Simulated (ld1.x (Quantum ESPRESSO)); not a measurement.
PBEsol TM dataset for radon (Rn), fully relativistic all-electron reference.

ld1.x (Quantum ESPRESSO) 7.5 was run on this input:

```
&input
   title='Rn', zed=86., rel=2, dft='PBESOL', iswitch=3,
   config='[Rn] 6d-2', rel_dist='average',
   nld=5, rlderiv=2.20, eminld=-4.0, emaxld=5.0, deld=0.02
 /
 &inputp
   pseudotype=2, tm=.true., lloc=-1, rcloc=1.40,
   nlcc=.true., rcore=1.10,
   file_pseudopw='Rn.UPF', file_wfcaegen='ae.wfc', file_wfcncgen='nc.wfc', file_beta='beta', file_chi='chi'
 /
3
6S  1  0   2.00   0.00  1.25  1.25  0.0
6P  2  1   6.00   0.00  2.00  2.00  0.0
6D  3  2  -2.00   0.25  1.55  1.55  0.0
 &test
   configts(1)='6s2 6p6'
 /
```

Command:

```bash
ld1.x < Rn.in > Rn.out
```

Output (shortened: banner, matrices, multipoles, cross overlaps and the repeated all-electron block are left out):

```
Program LD1 v.7.5
     --------------------------- All-electron run ----------------------------

     Rn
     dirac relativistic calculation

     atomic number is 86.00
     dft =PBESOL   lsd =0 sic =0 latt =0  beta=0.20 tr2=1.0E-14
     Exchange-correlation= PBESOL
                           (   1   4  10   8   0   0   0)
     mesh =1285 r(mesh) =  99.05277 a.u. xmin = -7.00 dx = 0.01250
     1 Ry =  13.60569312 eV, c = 137.03599908

     n l j   nl                  e(Ry)          e(Ha)          e(eV)
     Spin orbit split results
     1 0 0.5 1S 1( 2.00)     -7233.9319     -3616.9659    -98422.6571
     2 0 0.5 2S 1( 2.00)     -1315.9558      -657.9779    -17904.4906
     2 1 0.5 2P 1( 2.00)     -1265.8808      -632.9404    -17223.1854
     2 1 1.5 2P 1( 4.00)     -1063.7400      -531.8700    -14472.9202
     3 0 0.5 3S 1( 2.00)      -322.6483      -161.3241     -4389.8536
     3 1 0.5 3P 1( 2.00)      -299.9953      -149.9976     -4081.6437
     3 1 1.5 3P 1( 4.00)      -254.2781      -127.1390     -3459.6296
     4 0 0.5 4S 1( 2.00)       -76.8671       -38.4335     -1045.8301
     4 1 0.5 4P 1( 2.00)       -66.8987       -33.4493      -910.2029
     4 1 1.5 4P 1( 4.00)       -55.4000       -27.7000      -753.7560
     3 2 1.5 3D 1( 4.00)      -217.6129      -108.8064     -2960.7741
     3 2 2.5 3D 1( 6.00)      -208.0431      -104.0215     -2830.5700
     5 0 0.5 5S 1( 2.00)       -14.7513        -7.3757      -200.7019
     5 1 0.5 5P 1( 2.00)       -11.1400        -5.5700      -151.5668
     5 1 1.5 5P 1( 4.00)        -8.7301        -4.3650      -118.7787
     4 2 1.5 4D 1( 4.00)       -39.3013       -19.6506      -534.7210
     4 2 2.5 4D 1( 6.00)       -37.1599       -18.5800      -505.5866
     6 0 0.5 6S 1( 2.00)        -1.6001        -0.8000       -21.7703
     5 2 1.5 5D 1( 4.00)        -3.5688        -1.7844       -48.5557
     5 2 2.5 5D 1( 6.00)        -3.2435        -1.6218       -44.1306
     4 3 2.5 4F 1( 6.00)       -16.1382        -8.0691      -219.5717
     4 3 3.5 4F 1( 8.00)       -15.6207        -7.8104      -212.5308
     6 1 0.5 6P 1( 2.00)        -0.7633        -0.3816       -10.3852
     6 1 1.5 6P 1( 4.00)        -0.5002        -0.2501        -6.8049
     Averaged results
     1 0     1S 1( 2.00)     -7233.9319     -3616.9659    -98422.6571
     2 0     2S 1( 2.00)     -1315.9558      -657.9779    -17904.4906
     2 1     2P 1( 6.00)     -1131.1203      -565.5601    -15389.6753
     3 0     3S 1( 2.00)      -322.6483      -161.3241     -4389.8536
     3 1     3P 1( 6.00)      -269.5171      -134.7586     -3666.9676
     4 0     4S 1( 2.00)       -76.8671       -38.4335     -1045.8301
     4 1     4P 1( 6.00)       -59.2329       -29.6165      -805.9050
     3 2     3D 1(10.00)      -211.8710      -105.9355     -2882.6516
     5 0     5S 1( 2.00)       -14.7513        -7.3757      -200.7019
     5 1     5P 1( 6.00)        -9.5334        -4.7667      -129.7081
     4 2     4D 1(10.00)       -38.0165       -19.0082      -517.2404
     6 0     6S 1( 2.00)        -1.6001        -0.8000       -21.7703
     5 2     5D 1(10.00)        -3.3736        -1.6868       -45.9006
     4 3     4F 1(14.00)       -15.8425        -7.9213      -215.5483
     6 1     6P 1( 6.00)        -0.5879        -0.2939        -7.9984

     final scf error:  9.5E-15 reached in  29 iterations

     Etot =  -47230.501154 Ry,  -23615.250577 Ha, -642603.704752 eV

     Ekin =   56062.499260 Ry,   28031.249630 Ha,  762769.160636 eV
     Encl = -120446.695689 Ry,  -60223.347844 Ha,-1638760.779220 eV
     Eh   =   17990.222578 Ry,    8995.111289 Ha,  244769.447607 eV
     Exc  =    -836.527303 Ry,    -418.263652 Ha,  -11381.533774 eV

     normalization and overlap integrals

     s(1S/1S) =  1.000000  <r> =   0.0150  <r2> =    0.0003  r(max) =   0.0092
     s(2S/2S) =  1.000000  <r> =   0.0625  <r2> =    0.0047  r(max) =   0.0534
     s(2P/2P) =  1.000000  <r> =   0.0510  <r2> =    0.0033  r(max) =   0.0396
     s(2P/2P) =  1.000000  <r> =   0.0605  <r2> =    0.0045  r(max) =   0.0472
     s(3S/3S) =  1.000000  <r> =   0.1625  <r2> =    0.0304  r(max) =   0.1508
     s(3P/3P) =  1.000000  <r> =   0.1533  <r2> =    0.0275  r(max) =   0.1399
     s(3P/3P) =  1.000000  <r> =   0.1704  <r2> =    0.0337  r(max) =   0.1566
     s(4S/4S) =  1.000000  <r> =   0.3565  <r2> =    0.1436  r(max) =   0.3398
     s(4P/4P) =  1.000000  <r> =   0.3564  <r2> =    0.1446  r(max) =   0.3356
     s(4P/4P) =  1.000000  <r> =   0.3917  <r2> =    0.1743  r(max) =   0.3663
     s(3D/3D) =  1.000000  <r> =   0.1475  <r2> =    0.0255  r(max) =   0.1219
     s(3D/3D) =  1.000000  <r> =   0.1527  <r2> =    0.0272  r(max) =   0.1250
     s(5S/5S) =  1.000000  <r> =   0.7693  <r2> =    0.6624  r(max) =   0.7194
     s(5P/5P) =  1.000000  <r> =   0.8113  <r2> =    0.7404  r(max) =   0.7469
     s(5P/5P) =  1.000000  <r> =   0.8958  <r2> =    0.9026  r(max) =   0.8254
     s(4D/4D) =  1.000000  <r> =   0.3925  <r2> =    0.1778  r(max) =   0.3572
     s(4D/4D) =  1.000000  <r> =   0.4035  <r2> =    0.1877  r(max) =   0.3663
     s(6S/6S) =  1.000000  <r> =   1.8669  <r2> =    3.9249  r(max) =   1.6416
     s(5D/5D) =  1.000000  <r> =   1.0583  <r2> =    1.2828  r(max) =   0.9237
     s(5D/5D) =  1.000000  <r> =   1.0935  <r2> =    1.3706  r(max) =   0.9471
     s(4F/4F) =  1.000000  <r> =   0.4044  <r2> =    0.1938  r(max) =   0.3192
     s(4F/4F) =  1.000000  <r> =   0.4102  <r2> =    0.1993  r(max) =   0.3232
     s(6P/6P) =  1.000000  <r> =   2.2312  <r2> =    5.6888  r(max) =   1.8835
     s(6P/6P) =  1.000000  <r> =   2.5902  <r2> =    7.7112  r(max) =   2.1343

     ------------------------ End of All-electron run ------------------------

     --------------------- Generating NC pseudopotential ---------------------

      Generating local potential from pseudized AE potential:
      Matching radius rcloc =   1.4000

      Local pseudo, rcloc= 1.413 Estimated cut-off energy=    12.63 Ry

      Computing core charge for nlcc:

       r > 1.10 : true rho core
       r < 1.10 : rho core = a sin(br)/r    a=  27.41  b=   2.30

      Integrated core pseudo-charge :  19.44

     Fully relativistic calculation: |psi|^2

     Wfc 6S LC norm =  0.99983165 SC norm =  0.00016488 missing  0.00000347

     Wfc 6P LC norm =  0.99988442 SC norm =  0.00011504 missing  0.00000054

     Wfc 6P LC norm =  0.99991557 SC norm =  0.00007691 missing  0.00000752

      Wfc   6S  rcut= 1.247  Using Troullier-Martins method

      Wfc   6P  rcut= 2.005  Using Troullier-Martins method

      Wfc   6P  rcut= 2.005  Using Troullier-Martins method

      Wfc   6D  rcut= 1.562  Using Troullier-Martins method

      Wfc   6D  rcut= 1.562  Using Troullier-Martins method

     ------------------- End of pseudopotential generation -------------------

     Computing logarithmic derivative in   2.20212
     Computing logarithmic derivative in   2.20212
     Computing the partial wave expansion
     R is outside the sphere for l=    0 j= 0.50
     R is outside the sphere for l=    1 j= 0.50
     R is outside the sphere for l=    1 j= 1.50
     R is outside the sphere for l=    2 j= 1.50
     R is outside the sphere for l=    2 j= 2.50

     ---------------------- Testing the pseudopotential ----------------------

     Rn
     dirac relativistic calculation

     atomic number is 86.00   valence charge is  8.00
     dft =PBESOL   lsd =0 sic =0 latt =0  beta=0.20 tr2=1.0E-14
     mesh =1285 r(mesh) =  99.05277 xmin = -7.00 dx = 0.01250

     n l  j  nl             e AE (Ry)       e PS (Ry)    De AE-PS (Ry)
     1 0 0.5 6S   1( 2.00)       -1.60009       -1.60004       -0.00005
     2 1 0.5 6P   1( 2.00)       -0.76330       -0.76329       -0.00000
     2 1 1.5 6P   1( 4.00)       -0.50015       -0.50016        0.00000

     eps = 7.1E-15  iter =  8

     Etot =  -47230.501154 Ry,  -23615.250577 Ha, -642603.704752 eV
     Etotps =   -67.939721 Ry,     -33.969860 Ha,    -924.366991 eV

     Ekin =       9.571242 Ry,       4.785621 Ha,     130.223379 eV
     Encl =     -66.051752 Ry,     -33.025876 Ha,    -898.679867 eV
     Ehrt =      24.880459 Ry,      12.440230 Ha,     338.515894 eV
     Ecxc =     -44.508171 Ry,     -22.254086 Ha,    -605.564522 eV
     (Ecc =     -37.470861 Ry,     -18.735431 Ha,    -509.817041 eV)
     Epseu=       8.168502 Ry,       4.084251 Ha,     111.138126 eV

     ---------------------- End of pseudopotential test ----------------------
```

Note: ghost states, extra bound levels that the all-electron valence spectrum of the same l lacks: s at -117.8 eV, d3/2 at -99.7 eV, d5/2 at -74.9 eV, p3/2 at -60.7 eV, p1/2 at -38.8 eV. A true bound ghost makes a file unfit for plane-wave use.

Generation and configuration tests took about 2.8 s on one core of a shared server CPU.
